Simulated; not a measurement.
The same molecule with X = O, S, Te. PBE0-D4/def2-TZVP geometries, multiplicity 1. Each molecule was computed in one conformer, which needn't be the lowest.

Elements past krypton have def2 core potentials.

```
X  molecule  mean X–C bond length / Å  size of the dipole moment (PBE/def2-TZVPP) / D  LUMO energy (ωB97M-V/def2-TZVPP) / eV  HOMO energy (ωB97M-V/def2-TZVPP) / eV
O   `COC=N`                     1.376                                            0.68                                   2.88                                 -10.19
S   `CSC=N`                     1.765                                            0.40                                   2.05                                  -8.98
```

Give the row for X = Te, `C[Te]C=N`. (Best estimate.)

The program gave:
| X | molecule | mean X–C bond length / Å | size of the dipole moment (PBE/def2-TZVPP) / D | LUMO energy (ωB97M-V/def2-TZVPP) / eV | HOMO energy (ωB97M-V/def2-TZVPP) / eV |
| --- | --- | --- | --- | --- | --- |
| Te | `C[Te]C=N` | 2.119 | 2.77 | 1.20 | -8.12 |

From O to Te the mean X–C bond length rises at each step, by 0.743 Å in all; the LUMO energy (ωB97M-V/def2-TZVPP) falls at each step, by 1.68 eV in all; the HOMO energy (ωB97M-V/def2-TZVPP) rises at each step, by 2.07 eV in all. Bonds lengthen as the atom grows down the group. Dipoles are sizes alone, and their direction can turn along the series.

Spin–orbit coupling is left out; it splits and shifts lone-pair levels of the heavy atoms by tenths of an eV.

Positive LUMOs are unbound, so they and the gaps depend on the basis.

Wall-clock times of runs on species here (9 atoms): PBE0-D4/def2-TZVPP single point (3 runs), 1.6 to 2.6 s each on 2 to 4 threads; B97M-V/def2-TZVPP single point (2 runs), 8.5 to 9.5 s each on 2 threads; PBE0-D4/def2-TZVP relaxation (3 runs), 22 to 38 s each on 2 to 4 threads; PBE0-D4/def2-TZVP vibrational analysis (2 runs), 98 s to 1.7 min each on 2 threads. They ran on Arm Neoverse V1 or Arm Neoverse V2. The hosts were shared, and the program was a development build.
